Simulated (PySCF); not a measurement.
**Checking a proposed structure**

A compound C3H10BN gives the data below (simulated from a calculation) and was assigned the structure `[BH3-][NH2+]CC=C`.

$^{13}$C{$^{1}$H} NMR (computed): δ 54.3 (CH), 27.9 (CH3, 2C).

$^{1}$H NMR (400 MHz, computed): δ 4.66 (br, 2H), 4.33 (br s, 1H), 3.23 (sept, J = 7.2 Hz, 1H), 1.15 (d, J = 7.2 Hz, 6H).

[PySCF: structure optimised with PBE0-D3(BJ)/def2-SVP; spin–spin couplings from B3LYP/pcJ-1 (spin–dipole term only in couplings to heteroatoms); PBE0/pcSseg-1 with gauge-including orbitals; no solvent; equivalent nuclei averaged; non-relativistic Hamiltonian; one conformer]

Scale: TMS for $^{1}$H (σref 31.27), $^{13}$C (σref 184.41) (reference shieldings calculated alike).

Q: Compare with the shifts computed for the proposed structure, pairing carbons in order of shift.

A: Numbering as in the mapped SMILES `[BH3-:1][NH2+:2][CH2:3][CH:4]=[CH2:5]` (H(Xn): hydrogen on atom n).

```json
{"atom": "C4", "computed for proposal": "145.1", "given list": "54.3", "difference": "+90.8"}
{"atom": "C5", "computed for proposal": "117.7", "given list": "27.9", "difference": "+89.8"}
{"atom": "C3", "computed for proposal": "52.3", "given list": "27.9", "difference": "+24.4"}
```

The rms difference is 75.1 ppm and the largest +90.8 ppm at C4 (alkene CH). The proposal also would give 3 carbon signals, not 2. The carbon types in order of shift don't match either: CH, CH2, CH2 for the proposal against CH, CH3, CH3 in the data. The proposal doesn't fit.

Q: Which isomer fits?

A: SMILES BNC(C)C.

1. δC 54.3: sp3 CH bonded to N; the inductive effect lowers its shielding.
2. δC 27.9: methyl carbon; saturated and bonded to C and H only.
3. δH 4.33: hydrogen on a nitrogen bonded to C, B; labile proton, position sensitive to the medium.
4. δH 3.23: hydrogen on an sp3 CH bonded to N; its carbon carries N, hence the downfield position.
5. The protons at 3.23 and 1.15 share a coupling of 7.2 Hz (vicinal).

Other isomers checked: C=C[BH2-][NH2+]C (rms 81.0 ppm).

This is the structure that produced the data.

OH and NH positions are those of a molecule without intermolecular hydrogen bonds; in solution they move with solvent, concentration and temperature, and exchange usually removes their couplings. Hydrogens on boron are broadened and split by $^{11}$B (spin 3/2, 80 %) and 10B (spin 3). Splittings below 1 Hz are ignored in the labels, and close J values are merged. Unscaled 3J(H,H) at this level run about 10 % above measured values. Shifts are as computed. Against solution values, carbons near 30 ppm lie about +2 ppm off and those near 130 ppm about +5 ppm. Of 1313 compounds with measured shifts, 239 miss one by over three times the rms of a fit or turn the order of signals round; such compounds aren't used in these exercises. Couplings to exchangeable protons are dropped.

Wall time of the runs with 15 atoms in the input: PBE0/pcSseg-1 NMR shielding (3 runs), 8.8 to 16 s each; B3LYP/pcJ-1 indirect spin-spin coupling, 42 s. They ran on one thread of Arm Neoverse V2. The times give a sense of scale, and aren't a controlled comparison. The hosts were shared, so the times are rough.
